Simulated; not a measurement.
Question: Th2+, 88 electrons, occupied as [Rn] 5f1 6d1 (the NIST ground configuration). Calculated with a radial shooting solver on a logarithmic mesh with Libxc functionals: Dirac Kohn-Sham, PBE, spin-unpolarised, spherical densities, finite nucleus; open shells are shared between the two j in proportion to 2j + 1; Fermi nuclear charge, rms radius 5.7848 fm. Some entries of the table are withheld. Estimate them.

orbital,occ.,eigenvalue (hartree),<r> (bohr)
1s1/2,2,-4030.412,0.01411
2s1/2,2,-746.8825,0.05847
2p1/2,2,-720.3522,(1)
2p3/2,4,-594.2060,(2)
3s1/2,2,-187.3788,(3)
3p1/2,2,-175.1763,0.1430
3p3/2,4,-146.2855,0.1610
3d3/2,4,-126.5567,0.1390
3d5/2,6,-120.6265,0.1443
4s1/2,2,-47.32473,0.3317
4p1/2,2,-41.83635,0.3303
4p3/2,4,-34.39162,0.3663
4d3/2,4,-25.53770,(4)
4d5/2,6,-24.16029,(5)
4f5/2,6,-12.54733,0.3677
4f7/2,8,-12.19624,0.3732
5s1/2,2,-10.65175,0.6987
5p1/2,2,(6),0.7294
5p3/2,4,(7),0.8088
5d3/2,4,-3.78958,0.9167
5d5/2,6,-3.54042,0.9456
6s1/2,2,(8),1.554
6p1/2,2,-1.45213,1.741
6p3/2,4,-1.17609,1.964
6d3/2,0.4,-0.51713,2.817
5f5/2,0.428571,(9),1.637
6d5/2,0.6,-0.49519,2.920
5f7/2,0.571429,(10),1.685

Answer: 
(1) 2p1/2 <r> (bohr): 0.04746
(2) 2p3/2 <r> (bohr): 0.05741
(3) 3s1/2 <r> (bohr): 0.1521
(4) 4d3/2 <r> (bohr): 0.3643
(5) 4d5/2 <r> (bohr): 0.3752
(6) 5p1/2 eigenvalue (hartree): -8.55972
(7) 5p3/2 eigenvalue (hartree): -6.85813
(8) 6s1/2 eigenvalue (hartree): -2.04332
(9) 5f5/2 eigenvalue (hartree): -0.51103
(10) 5f7/2 eigenvalue (hartree): -0.48901

Time and hardware: the calculation behind this took 0.18 s of wall time on one thread (processor not recorded).
